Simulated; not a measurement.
Results of a calculation; reference values are marked as such.
Cm8+, 88 electrons, occupied as [Hg] 5f5 6p3 (the NIST ground configuration). Code: a radial shooting solver on a logarithmic mesh with Libxc functionals. Model: scalar-relativistic Kohn-Sham, LDA (Slater exchange, VWN5 correlation), spin-unpolarised, spherical densities, point nucleus.

Normalised radial functions P(r) = r R(r), r in bohr:

```
   r/bohr * 4f, o 6p (the largest magnitude, 1.83, reaches the edge; | marks zero, & curves that meet)
   0.0022                             &
 0.003389                             &
 0.005221                             *o
 0.008042                             *o
  0.01239                             * o
  0.01908                             *  o
  0.02939                             *  o
  0.04527                             |*o
  0.07029                           o |   *
   0.1083                         o   |         *
   0.1668                             |o                  *
   0.2569                             |     o                    *
   0.3957                           o |                    *
   0.6095                     o       |        *
   0.9388                             | *   o
    1.446                             *              o
    2.228                             *      o
    3.431                             *o
```

4f: eigenvalue -581.39 eV, 0 radial nodes, <r> = 0.327 bohr, 90 % of the charge inside 0.504 bohr. 6p: eigenvalue -120.99 eV, 4 radial nodes at r = 0.0562, 0.159, 0.364, 0.807 bohr, <r> = 1.48 bohr, 90 % of the charge inside 2.07 bohr.

The calculation behind this needed 0.23 s on one thread (processor not recorded).
